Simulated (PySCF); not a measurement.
PySCF job for Si(H)2(Me)(OH) (CH₆OSi), SMILES C[SiH2]O, r2SCAN/def2-TZVPD. Coordinates come from a B3LYP-D3(BJ)/def2-TZVP optimisation. One conformer was computed; it need not be the lowest.

```python
import numpy as np
from pyscf import gto, scf, dft, lo
from pyscf.data import radii
from pyscf.prop.polarizability import rks as pol

mol = gto.M(
    atom='''
    Si   -0.16463177    0.44840302    0.16947687
    C     1.56112502   -0.23916322   -0.02788029
    O    -1.32836331   -0.59279942   -0.38335930
    H    -0.33285583    1.67284840   -0.64169570
    H    -0.39426600    0.76943542    1.60309093
    H     1.69978646   -1.14674691    0.56438842
    H     2.30193150    0.49160548    0.30734692
    H     1.77042326   -0.47963722   -1.07205338
    H    -1.48001810   -1.40777285    0.10040279
    ''',
    basis='def2-TZVPD',
    charge=0,
    spin=0,
    max_memory=1600,
    verbose=4,
)
mf = dft.RKS(mol, xc='r2scan').density_fit(auxbasis='def2-universal-jkfit')
mf.grids.level = 4
mf.conv_tol = 1e-10
mf.max_cycle = 100
mf.kernel()
mf.analyze()

dm = mf.make_rdm1()
dma, dmb = (dm[0], dm[1]) if dm.ndim == 3 else (dm / 2, dm / 2)
S, Zs, sl = mol.intor('int1e_ovlp'), mol.atom_charges(), mol.aoslice_by_atom()[:, 2:]
def atom_sum(d, blocks=sl):
    return np.array([d[p0:p1].sum() for p0, p1 in blocks])
pop = {'Mulliken': (atom_sum(np.diag(dma @ S)), atom_sum(np.diag(dmb @ S)))}
for name, c in (('lowdin', lo.orth_ao(mol, 'lowdin', pre_orth_ao=None)), ('meta_lowdin', lo.orth_ao(mol, 'meta_lowdin'))):
    c = S @ c
    pop[name] = (atom_sum(np.diag(c.T @ dma @ c)), atom_sum(np.diag(c.T @ dmb @ c)))
orbo = mf.mo_coeff[:, mf.mo_occ > 0]
c = S @ lo.vec_lowdin(lo.iao.iao(mol, orbo), S)
ref = lo.iao.reference_mol(mol).aoslice_by_atom()[:, 2:]
pop['IAO'] = (atom_sum(np.diag(c.T @ dma @ c), ref), atom_sum(np.diag(c.T @ dmb @ c), ref))
for name, (a, b) in pop.items():
    print(name, 'charges', (Zs - a - b).round(4), 'spin', (a - b).round(4))
PS, RS = (dma + dmb) @ S, (dma - dmb) @ S
mayer = np.array([[(PS[a:b, c:d] * PS[c:d, a:b].T + RS[a:b, c:d] * RS[c:d, a:b].T).sum() for c, d in sl] for a, b in sl])
c = S @ lo.orth_ao(mol, 'lowdin', pre_orth_ao=None)
wa, wb = c.T @ dma @ c, c.T @ dmb @ c
wiberg = np.array([[2 * (wa[a:b, e:f]**2 + wb[a:b, e:f]**2).sum() for e, f in sl] for a, b in sl])
for i in range(mol.natm):
    for j in range(i):
        if max(mayer[i, j], wiberg[i, j]) > 0.1:
            print(f'bond order {mol.atom_symbol(j)}{j + 1}-{mol.atom_symbol(i)}{i + 1}: Mayer {mayer[i, j]:.3f}, Wiberg (Lowdin) {wiberg[i, j]:.3f}')
# multipoles about the centre of nuclear charge
Zn = np.array([gto.charge(mol.atom_pure_symbol(i)) for i in range(mol.natm)])
O = Zn @ mol.atom_coords() / Zn.sum()
R = mol.atom_coords() - O
with mol.with_common_orig(O):
    r, rr = mol.intor('int1e_r'), mol.intor('int1e_rr').reshape(3, 3, mol.nao, mol.nao)
dip = (Zs @ R - np.einsum('xij,ij->x', r, dma + dmb)) * 2.541746473
q2 = np.einsum('a,ax,ay->xy', Zs, R, R) - np.einsum('xyij,ij->xy', rr, dma + dmb)
quad = (1.5 * q2 - 0.5 * np.trace(q2) * np.eye(3)) * 1.3450342
print('dipole / D', dip.round(4), 'traceless quadrupole (Buckingham) / D A', quad.round(4))
# charges fitted to the electrostatic potential on shells of 1.4 to 2.0 van der Waals radii
rv = radii.VDW[Zn]
leb = dft.LebedevGrid.MakeAngularGrid(50)[:, :3]
pts = np.vstack([p for s in (1.4, 1.6, 1.8, 2.0) for i in range(mol.natm) for p in [mol.atom_coord(i) + s * rv[i] * leb]
                 for p in [p[(np.linalg.norm(p[:, None] - mol.atom_coords(), axis=2) >= s * rv - 1e-6).all(1)]]])
A = 1 / np.linalg.norm(pts[:, None] - mol.atom_coords(), axis=2)
V = A @ Zs - np.hstack([np.einsum('gij,ij->g', mol.intor('int1e_grids', grids=p), dma + dmb) for p in np.array_split(pts, 40)])
n = mol.natm
esp = np.linalg.solve(np.block([[A.T @ A, np.ones((n, 1))], [np.ones((1, n)), np.zeros((1, 1))]]), np.r_[A.T @ V, mol.charge])[:n]
print('ESP charges', esp.round(4))
p = pol.Polarizability(mf)
p.max_cycle_cphf = 60
try:
    alpha = p.polarizability()
except RuntimeError as err:
    print('polarisability failed:', err)
```

Log of the run:

```
PySCF version 2.14.0

[INPUT] verbose = 4
[INPUT] num. atoms = 9
[INPUT] num. electrons = 34
[INPUT] charge = 0
[INPUT] spin (= nelec alpha-beta = 2S) = 0
[INPUT] symmetry False subgroup None
[INPUT] Mole.unit = angstrom
[INPUT] Symbol           X                Y                Z      unit          X                Y                Z       unit  Magmom
[INPUT]  1 Si    -0.164631770000   0.448403020000   0.169476870000 AA   -0.311108956702   0.847358901228   0.320264868749 Bohr   0.0
[INPUT]  2 C      1.561125020000  -0.239163220000  -0.027880290000 AA    2.950098734006  -0.451952984869  -0.052686112373 Bohr   0.0
[INPUT]  3 O     -1.328363310000  -0.592799420000  -0.383359300000 AA   -2.510242849821  -1.120228550601  -0.724444084305 Bohr   0.0
[INPUT]  4 H     -0.332855830000   1.672848400000  -0.641695700000 AA   -0.629006357665   3.161225323917  -1.212629128311 Bohr   0.0
[INPUT]  5 H     -0.394266000000   0.769435420000   1.603090930000 AA   -0.745054760228   1.454022214340   3.029402810474 Bohr   0.0
[INPUT]  6 H      1.699786460000  -1.146746910000   0.564388420000 AA    3.212130879644  -2.167037594091   1.066539541676 Bohr   0.0
[INPUT]  7 H      2.301931500000   0.491605480000   0.307346920000 AA    4.350020092509   0.928999718535   0.580801504029 Bohr   0.0
[INPUT]  8 H      1.770423260000  -0.479637220000  -1.072053380000 AA    3.345615085960  -0.906382984948  -2.025887279114 Bohr   0.0
[INPUT]  9 H     -1.480018100000  -1.407772850000   0.100402790000 AA   -2.796828868399  -2.660305132098   0.189733775242 Bohr   0.0

nuclear repulsion = 116.833096495545
number of shells = 72
number of NR pGTOs = 242
number of NR cGTOs = 174
basis = def2-TZVPD
ecp = {}


[settings echo left out]
init E= -406.377929069707
  HOMO = -0.354813017511209  LUMO = -0.0485213250294801  gap/eV = 8.33462
cycle= 1 E= -406.315578982989  delta_E= 0.0624  |g|= 0.851  |ddm|= 2.27
  HOMO = -0.109152065888454  LUMO = 0.0235611609677283  gap/eV = 3.61131
[...]
MO #113 energy= 1.84602736880372   occ= 0
MO #114 energy= 1.88778655634432   occ= 0
MO #115 energy= 1.99891102461745   occ= 0
MO #116 energy= 2.00980720293586   occ= 0
MO #117 energy= 2.05109686612689   occ= 0
MO #118 energy= 2.06900156929425   occ= 0
MO #119 energy= 2.08545907165189   occ= 0
MO #120 energy= 2.11783273343652   occ= 0
MO #121 energy= 2.17200602022111   occ= 0
MO #122 energy= 2.19009871673722   occ= 0
MO #123 energy= 2.22569784165362   occ= 0
MO #124 energy= 2.26357523478312   occ= 0
MO #125 energy= 2.31039893042081   occ= 0
MO #126 energy= 2.49216919654005   occ= 0
MO #127 energy= 2.54263145699275   occ= 0
MO #128 energy= 2.54770201388699   occ= 0
MO #129 energy= 2.56007521705157   occ= 0
MO #130 energy= 2.56378625483241   occ= 0
MO #131 energy= 2.57960615125518   occ= 0
MO #132 energy= 2.59778746829644   occ= 0
MO #133 energy= 2.64761334943503   occ= 0
MO #134 energy= 2.74644175229492   occ= 0
MO #135 energy= 2.77773321052189   occ= 0
MO #136 energy= 2.78297352859931   occ= 0
MO #137 energy= 2.91234395688404   occ= 0
MO #138 energy= 2.97620955090692   occ= 0
MO #139 energy= 3.03709910570334   occ= 0
MO #140 energy= 3.06507307053625   occ= 0
MO #141 energy= 3.14267239134054   occ= 0
MO #142 energy= 3.15266543107613   occ= 0
MO #143 energy= 3.25582454610911   occ= 0
MO #144 energy= 3.27808540843357   occ= 0
MO #145 energy= 3.39512962562302   occ= 0
MO #146 energy= 3.43178209581397   occ= 0
MO #147 energy= 3.43650030856428   occ= 0
MO #148 energy= 3.44874612889883   occ= 0
MO #149 energy= 3.64111028275018   occ= 0
MO #150 energy= 3.72929401703761   occ= 0
MO #151 energy= 3.73616924164907   occ= 0
MO #152 energy= 3.74730798873549   occ= 0
MO #153 energy= 4.01959768474654   occ= 0
MO #154 energy= 4.46481178302711   occ= 0
MO #155 energy= 4.47148030861353   occ= 0
MO #156 energy= 4.64536623722672   occ= 0
MO #157 energy= 5.24906510837741   occ= 0
MO #158 energy= 5.27559913931767   occ= 0
MO #159 energy= 5.33988216393691   occ= 0
MO #160 energy= 5.38411664704592   occ= 0
MO #161 energy= 5.54602268384876   occ= 0
MO #162 energy= 5.58455686535828   occ= 0
MO #163 energy= 6.33083781261915   occ= 0
MO #164 energy= 6.39674434621585   occ= 0
MO #165 energy= 6.50168704534719   occ= 0
MO #166 energy= 6.57250452285594   occ= 0
MO #167 energy= 6.62282140267786   occ= 0
MO #168 energy= 6.70716487396955   occ= 0
MO #169 energy= 6.75190710539243   occ= 0
MO #170 energy= 7.07175398470429   occ= 0
MO #171 energy= 7.22743235223551   occ= 0
MO #172 energy= 11.6743221110532   occ= 0
MO #173 energy= 22.3751776229723   occ= 0
MO #174 energy= 43.8761840524766   occ= 0
 ** Mulliken pop on meta-lowdin orthogonal AOs  **
 ** Mulliken pop  **
pop of  0 Si 1s           1.99998
pop of  0 Si 2s           1.99975
pop of  0 Si 3s           0.98029
pop of  0 Si 4s           0.00334
pop of  0 Si 5s           0.00047
pop of  0 Si 6s           0.00032
pop of  0 Si 2px          1.99990
pop of  0 Si 2py          1.99989
pop of  0 Si 2pz          1.99989
pop of  0 Si 3px          0.57557
pop of  0 Si 3py          0.65576
pop of  0 Si 3pz          0.79082
pop of  0 Si 4px          0.00612
pop of  0 Si 4py          0.00665
pop of  0 Si 4pz          0.00729
pop of  0 Si 5px          0.00186
pop of  0 Si 5py          0.00107
pop of  0 Si 5pz          0.00069
pop of  0 Si 6px          0.00012
pop of  0 Si 6py          0.00008
pop of  0 Si 6pz          0.00005
pop of  0 Si 3dxy         0.00600
pop of  0 Si 3dyz         0.00933
pop of  0 Si 3dz^2        0.00864
pop of  0 Si 3dxz         0.00391
pop of  0 Si 3dx2-y2      0.01252
pop of  0 Si 4dxy         0.00197
pop of  0 Si 4dyz         0.00175
pop of  0 Si 4dz^2        0.00218
pop of  0 Si 4dxz         0.00154
pop of  0 Si 4dx2-y2      0.00229
pop of  0 Si 5dxy         0.00110
pop of  0 Si 5dyz         0.00059
pop of  0 Si 5dz^2        0.00092
pop of  0 Si 5dxz         0.00027
pop of  0 Si 5dx2-y2      0.00078
pop of  0 Si 4f-3         0.00068
pop of  0 Si 4f-2         0.00016
pop of  0 Si 4f-1         0.00052
pop of  0 Si 4f+0         0.00059
pop of  0 Si 4f+1         0.00024
pop of  0 Si 4f+2         0.00021
pop of  0 Si 4f+3         0.00070
pop of  1 C 1s            1.99990
pop of  1 C 2s            1.09360
pop of  1 C 3s            0.00163
pop of  1 C 4s            0.00290
pop of  1 C 5s            0.00015
pop of  1 C 6s            0.00035
pop of  1 C 2px           1.23290
pop of  1 C 2py           1.15041
pop of  1 C 2pz           1.14114
pop of  1 C 3px           0.00103
pop of  1 C 3py           0.00143
pop of  1 C 3pz           0.00114
pop of  1 C 4px           0.00090
pop of  1 C 4py           0.00035
pop of  1 C 4pz           0.00030
pop of  1 C 3dxy          0.00095
pop of  1 C 3dyz          0.00081
pop of  1 C 3dz^2         0.00090
pop of  1 C 3dxz          0.00021
pop of  1 C 3dx2-y2       0.00067
pop of  1 C 4dxy          0.00056
pop of  1 C 4dyz          0.00033
pop of  1 C 4dz^2         0.00033
pop of  1 C 4dxz          0.00051
pop of  1 C 4dx2-y2       0.00049
pop of  1 C 5dxy          0.00018
pop of  1 C 5dyz          0.00014
pop of  1 C 5dz^2         0.00022
pop of  1 C 5dxz          0.00026
pop of  1 C 5dx2-y2       0.00022
pop of  1 C 4f-3          0.00067
pop of  1 C 4f-2          0.00007
pop of  1 C 4f-1          0.00036
pop of  1 C 4f+0          0.00081
pop of  1 C 4f+1          0.00016
pop of  1 C 4f+2          0.00012
pop of  1 C 4f+3          0.00027
pop of  2 O 1s            1.99995
pop of  2 O 2s            1.63808
pop of  2 O 3s            0.00248
pop of  2 O 4s            0.00130
pop of  2 O 5s            0.00031
pop of  2 O 6s            0.00005
pop of  2 O 2px           1.78390
pop of  2 O 2py           1.51411
pop of  2 O 2pz           1.78109
pop of  2 O 3px           0.00471
pop of  2 O 3py           0.00402
pop of  2 O 3pz           0.00477
pop of  2 O 4px           0.00097
pop of  2 O 4py           0.00091
pop of  2 O 4pz           0.00122
pop of  2 O 5px           0.00063
pop of  2 O 5py           0.00053
pop of  2 O 5pz           0.00066
pop of  2 O 3dxy          0.00191
pop of  2 O 3dyz          0.00327
pop of  2 O 3dz^2         0.00239
pop of  2 O 3dxz          0.00305
pop of  2 O 3dx2-y2       0.00138
pop of  2 O 4dxy          0.00050
pop of  2 O 4dyz          0.00029
pop of  2 O 4dz^2         0.00052
pop of  2 O 4dxz          0.00085
pop of  2 O 4dx2-y2       0.00009
pop of  2 O 5dxy          0.00044
pop of  2 O 5dyz          0.00031
pop of  2 O 5dz^2         0.00012
pop of  2 O 5dxz          0.00025
pop of  2 O 5dx2-y2       0.00033
pop of  2 O 4f-3          0.00031
pop of  2 O 4f-2          0.00020
pop of  2 O 4f-1          0.00006
pop of  2 O 4f+0          0.00017
pop of  2 O 4f+1          0.00003
pop of  2 O 4f+2          0.00020
pop of  2 O 4f+3          0.00020
pop of  3 H 1s            1.11400
pop of  3 H 2s            0.00311
pop of  3 H 3s            0.00060
pop of  3 H 2px           0.00058
pop of  3 H 2py           0.00247
pop of  3 H 2pz           0.00146
pop of  3 H 3px           0.00086
pop of  3 H 3py           0.00102
pop of  3 H 3pz           0.00076
pop of  4 H 1s            1.13395
pop of  4 H 2s            0.00283
pop of  4 H 3s            0.00113
pop of  4 H 2px           0.00061
pop of  4 H 2py           0.00068
pop of  4 H 2pz           0.00316
pop of  4 H 3px           0.00063
pop of  4 H 3py           0.00087
pop of  4 H 3pz           0.00089
pop of  5 H 1s            0.86297
pop of  5 H 2s            0.00322
pop of  5 H 3s            0.00207
pop of  5 H 2px           0.00023
pop of  5 H 2py           0.00055
pop of  5 H 2pz           0.00022
pop of  5 H 3px           0.00046
pop of  5 H 3py           0.00021
pop of  5 H 3pz           0.00045
pop of  6 H 1s            0.85495
pop of  6 H 2s            0.00313
pop of  6 H 3s            0.00208
pop of  6 H 2px           0.00070
pop of  6 H 2py           0.00033
pop of  6 H 2pz           0.00011
pop of  6 H 3px           0.00033
pop of  6 H 3py           0.00047
pop of  6 H 3pz           0.00050
pop of  7 H 1s            0.85744
pop of  7 H 2s            0.00333
pop of  7 H 3s            0.00215
pop of  7 H 2px           0.00023
pop of  7 H 2py           0.00014
pop of  7 H 2pz           0.00067
pop of  7 H 3px           0.00052
pop of  7 H 3py           0.00054
pop of  7 H 3pz           0.00026
pop of  8 H 1s            0.63123
pop of  8 H 2s            0.00598
pop of  8 H 3s            0.00542
pop of  8 H 2px           0.00280
pop of  8 H 2py           0.00144
pop of  8 H 2pz           0.00247
pop of  8 H 3px           0.00081
pop of  8 H 3py           0.00045
pop of  8 H 3pz           0.00075
 [note: PySCF takes these on meta-Lowdin orbitals]
 ** Mulliken atomic charges  **
charge of    0Si =      0.91319
charge of    1C =     -0.63739
charge of    2O =     -0.75657
charge of    3H =     -0.12488
charge of    4H =     -0.14475
charge of    5H =      0.12962
charge of    6H =      0.13740
charge of    7H =      0.13472
charge of    8H =      0.34865
Dipole moment(X, Y, Z, Debye):  0.89838, -1.11159,  0.81440
Mulliken charges [ 0.3825 -0.5931 -0.4969 -0.0793 -0.0748  0.1808  0.2023  0.1765  0.302 ] spin [0. 0. 0. 0. 0. 0. 0. 0. 0.]
lowdin charges [ 0.4843 -0.2581 -0.2549 -0.0386 -0.0469  0.0228  0.0216  0.0248  0.045 ] spin [0. 0. 0. 0. 0. 0. 0. 0. 0.]
meta_lowdin charges [ 0.9132 -0.6374 -0.7566 -0.1249 -0.1448  0.1296  0.1374  0.1347  0.3487] spin [0. 0. 0. 0. 0. 0. 0. 0. 0.]
IAO charges [ 1.0597 -0.7801 -0.8095 -0.1546 -0.1765  0.159   0.1667  0.1647  0.3706] spin [0. 0. 0. 0. 0. 0. 0. 0. 0.]
bond order Si1-C2: Mayer 0.938, Wiberg (Lowdin) 1.129
bond order Si1-O3: Mayer 1.129, Wiberg (Lowdin) 1.777
bond order C2-O3: Mayer -0.009, Wiberg (Lowdin) 0.207
bond order Si1-H4: Mayer 0.967, Wiberg (Lowdin) 0.817
bond order C2-H4: Mayer 0.016, Wiberg (Lowdin) 0.138
bond order O3-H4: Mayer -0.004, Wiberg (Lowdin) 0.167
bond order Si1-H5: Mayer 0.943, Wiberg (Lowdin) 0.821
bond order C2-H5: Mayer 0.016, Wiberg (Lowdin) 0.143
bond order O3-H5: Mayer 0.012, Wiberg (Lowdin) 0.157
bond order H4-H5: Mayer 0.015, Wiberg (Lowdin) 0.102
bond order Si1-H6: Mayer 0.062, Wiberg (Lowdin) 0.158
bond order C2-H6: Mayer 0.955, Wiberg (Lowdin) 0.948
bond order Si1-H7: Mayer 0.008, Wiberg (Lowdin) 0.157
bond order C2-H7: Mayer 0.976, Wiberg (Lowdin) 0.947
bond order H6-H7: Mayer 0.022, Wiberg (Lowdin) 0.130
bond order Si1-H8: Mayer 0.069, Wiberg (Lowdin) 0.158
bond order C2-H8: Mayer 0.969, Wiberg (Lowdin) 0.946
bond order H6-H8: Mayer 0.017, Wiberg (Lowdin) 0.128
bond order H7-H8: Mayer 0.017, Wiberg (Lowdin) 0.129
bond order Si1-H9: Mayer 0.031, Wiberg (Lowdin) 0.173
bond order O3-H9: Mayer 0.896, Wiberg (Lowdin) 1.235
dipole / D [ 0.8984 -1.1116  0.8144] traceless quadrupole (Buckingham) / D A [[-1.2245  2.7526 -2.3446]
 [ 2.7526  3.1957 -1.9778]
 [-2.3446 -1.9778 -1.9712]]
ESP charges [ 0.7515 -0.7013 -0.6752 -0.1271 -0.1821  0.1687  0.1678  0.1882  0.4096]
Isotropic polarizability 45.3673428136
Polarizability anisotropy 5.54143810852
 [note: PySCF takes this from the diagonal elements only; the off-diagonal ones (xy -1.41, xz -0.49, yz 0.34 bohr^3) are left out, so the rotation-invariant anisotropy is larger]
```

The calculation finished and met its thresholds.
